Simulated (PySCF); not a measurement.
An unknown is described by computed data only.

Formula: C7H6F3; charge +1.

- NMR, other nuclei: isotropic shieldings of nuclei other than C and H, by class: 228 (1 F), 364 (1 F), 381 (1 F) ppm [GIAO PBE/pcSseg-1]
- 1H NMR: chemical shifts (computed TMS as zero) by class: 9.23 (1 H), 8.33 (1 H), 7.03 (1 H), 6.90 (1 H), 6.87 (1 H), 5.63 (1 H) ppm [GIAO PBE/pcSseg-1]
- Couplings: largest of the computed one-bond spin–spin couplings (means over like bonds): 19F–13C -335.3, 13C–1H +297.0, 19F–13C -275.2, 19F–13C -275.1, 13C–1H +194.3, 13C–1H +189.4, 13C–1H +183.4, 13C–1H +169.4 Hz [B3LYP/pcJ-1, spin–dipole term left out for some pairs]
- Valence photoelectron: vertical ionisation energy: 15.06 eV [ΔSCF PBE0/def2-SVPD]
- UV, first state: lowest singlet excitation: 2.67 eV (465 nm, f = 0.007) [TDDFT PBE0/def2-SVPD]
- 13C NMR: chemical shifts (computed TMS as zero) by class: 222.5 (1 C), 176.1 (1 C), 166.3 (1 C), 136.2 (1 C), 94.6 (1 C), 87.3 (1 C), 87.3 (1 C) ppm [GIAO PBE/pcSseg-1]
- Triplet: lowest triplet excitation (Tamm–Dancoff): 1.94 eV [TDA PBE0/def2-SVPD]
- Rotational structure: rotational constants A, B, C: 1.510, 1.150, 0.859 GHz [PBE0-D3(BJ)/def2-SVP]

Gas-phase values; electronic properties from PySCF, density fitting. Levels stand in brackets. One conformer (not necessarily the lowest) at the PBE0-D3(BJ)/def2-SVP geometry, without solvent, vibrations or thermal averaging. NMR values are class means; diastereotopic atoms form classes of their own.

Q: Give a SMILES that accounts for the data.

A: Numbering: `[CH:1]#[C:2][C@@H:3]([F:4])[C+:5]([CH2:6][F:7])[C:8](=[CH2:9])[F:10]`. 7 carbons fall into 7 classes; from least to most shielded: carbon bonded to 3 C [C5] (222.5 ppm), carbon bonded to C and 2 H [C9] (176.1 ppm), carbon bonded to 2 C and F [C8] (166.3 ppm), terminal alkyne carbon [C1] (136.2 ppm), sp3 C–F carbon [C6] (94.6 ppm), sp3 C–F carbon [C3] (87.3 ppm), alkyne carbon [C2] (87.3 ppm). Hydrogen classes from least to most shielded: 1 H on a carbon bonded to C and 2 H, C9 (9.23 ppm), 1 H on a carbon bonded to C and 2 H, C9 (8.33 ppm), 1 H on an sp3 C–F carbon, C6 (7.03 ppm), 1 H on an sp3 C–F carbon, C6 (6.90 ppm), 1 H on an sp3 C–F carbon, C3 (6.87 ppm), 1 H on a terminal alkyne carbon, C1 (5.63 ppm). The other shieldings belong to: 228 ppm, vinyl fluorine [F10]; 364 ppm, alkyl fluorine [F4]; 381 ppm, alkyl fluorine [F7]. The couplings run between: -335.3 Hz, vinyl fluorine [F10] and carbon bonded to 2 C and F [C8]; +297.0 Hz, terminal alkyne carbon [C1] and its hydrogen; -275.2 Hz, alkyl fluorine [F4] and sp3 C–F carbon [C3]; -275.1 Hz, alkyl fluorine [F7] and sp3 C–F carbon [C6]; +194.3 Hz, carbon bonded to C and 2 H [C9] and its hydrogen; +189.4 Hz, sp3 C–F carbon [C3] and its hydrogen; +183.4 Hz, carbon bonded to C and 2 H [C9] and its hydrogen; +169.4 Hz, sp3 C–F carbon [C6] and its hydrogen. The first electron is taken from the HOMO, whose largest Löwdin shares are 0.38 on the terminal alkyne carbon, 0.37 on the alkyne carbon and 0.06 on an sp3 C–F carbon. The optimised geometry has point group C1 and is an asymmetric top. Structure: `C#C[C@@H](F)[C+](CF)C(=C)F`. The assignments are read from this structure; whether some other isomer fits the data as well wasn't checked. The mirror image fits equally.

Shape of the structure used: `[CH:1]#[C:2][C@@H:3]([F:4])[C+:5]([CH2:6][F:7])[C:8](=[CH2:9])[F:10]`: C2–C3–C5–C6 -99°, C3–C5–C6–F7 171°, C3–C5–C8–C9 178°.

Wall times with 16 atoms in the input: PBE/pcSseg-1 NMR shielding, 47 s; B3LYP/pcJ-1 indirect spin-spin coupling, 2 min; PBE0-D3(BJ)/def2-SVP geometry optimisation, 3.7 min; TDDFT PBE0/def2-SVPD, 7.2 min. They ran on one thread (processor not recorded). Each time covers all that its run computed.
